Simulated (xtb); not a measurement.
xtb input (GFN1-xTB):

```bash
xtb mol.xyz --gfn 1 --sp --chrg -1 --uhf 1
```
mol.xyz:
```
3

Sr    -0.08053828    -0.54825205    -0.21537451
Cl     1.80220743     1.00554733    -1.39944353
Cl    -1.62218068     0.21995724     1.88086892
```

End of the output:

```
         :::::::::::::::::::::::::::::::::::::::::::::::::::::
         ::                     SUMMARY                     ::
         :::::::::::::::::::::::::::::::::::::::::::::::::::::
         :: total energy              -9.412484561060 Eh    ::
         :: gradient norm              0.008046116184 Eh/a0 ::
         :: HOMO-LUMO gap              0.793585003882 eV    ::
         ::.................................................::
         :: SCC energy                -9.415404597877 Eh    ::
         :: -> electrostatic           0.084171511008 Eh    ::
         :: repulsion energy           0.003680623146 Eh    ::
         :: dispersion energy         -0.000760586329 Eh    ::
         :: halogen bond corr.         0.000000000000 Eh    ::
         :: add. restraining           0.000000000000 Eh    ::
         :: total charge              -1.000000000000 e     ::
         :::::::::::::::::::::::::::::::::::::::::::::::::::::

           -------------------------------------------------
          |                Property Printout                |
           -------------------------------------------------

    * Orbital Energies and Occupations

         #    Occupation            Energy/Eh            Energy/eV
      -------------------------------------------------------------
         1        2.0000           -0.7123221             -19.3833
         2        2.0000           -0.7106472             -19.3377
         3        2.0000           -0.3369724              -9.1695
         4        2.0000           -0.3321873              -9.0393
         5        2.0000           -0.3312131              -9.0128
         6        2.0000           -0.3308943              -9.0041
         7        2.0000           -0.3307617              -9.0005
         8        2.0000           -0.3268803              -8.8949
         9        1.0000           -0.1229483              -3.3456 (HOMO)
        10        0.0000           -0.0937846              -2.5520 (LUMO)
        11                         -0.0770122              -2.0956
        12                         -0.0526616              -1.4330
        13                          0.0387060               1.0532
        14                          0.0470783               1.2811
        15                          0.0760892               2.0705
        16                          0.1473365               4.0092
        17                          0.1491467               4.0585
Note: The following floating-point exceptions are signalling: IEEE_DENORMAL
normal termination of xtb
        18                          0.1521780               4.1410
        19                          0.1521923               4.1414
        20                          0.1522480               4.1429
       ...                                ...                  ...
        27                          0.2824748               7.6865
      -------------------------------------------------------------
                  HL-Gap            0.0291637 Eh            0.7936 eV
             Fermi-level           -0.1666404 Eh           -4.5345 eV

  Mulliken/CM5 charges         n(s)   n(p)   n(d)
     1Sr    0.43217  0.57316   0.935  0.252  0.381
     2Cl   -0.71608 -0.78658   1.937  5.779  0.000
     3Cl   -0.71608 -0.78658   1.937  5.779  0.000

Wiberg/Mayer (AO) data.
largest (>0.10) Wiberg bond orders for each atom

 ---------------------------------------------------------------------------
     #   Z sym  total        # sym  WBO       # sym  WBO       # sym  WBO
 ---------------------------------------------------------------------------
     1  38 Sr   1.080 --     3 Cl   0.540     2 Cl   0.540
     2  17 Cl   0.545 --     1 Sr   0.540
     3  17 Cl   0.545 --     1 Sr   0.540
 ---------------------------------------------------------------------------

Topologies differ in total number of bonds
Writing topology from bond orders to xtbtopo.mol

 dipole moment from electron density (au)
     X       Y       Z
  -0.2936  -1.9989  -0.7852  total (Debye):    5.509

           -------------------------------------------------
          | TOTAL ENERGY               -9.412484561060 Eh   |
          | GRADIENT NORM               0.008046116184 Eh/α |
          | HOMO-LUMO GAP               0.793585003882 eV   |
           -------------------------------------------------

------------------------------------------------------------------------
------------------------------------------------------------------------
 total:
 SCF:
```
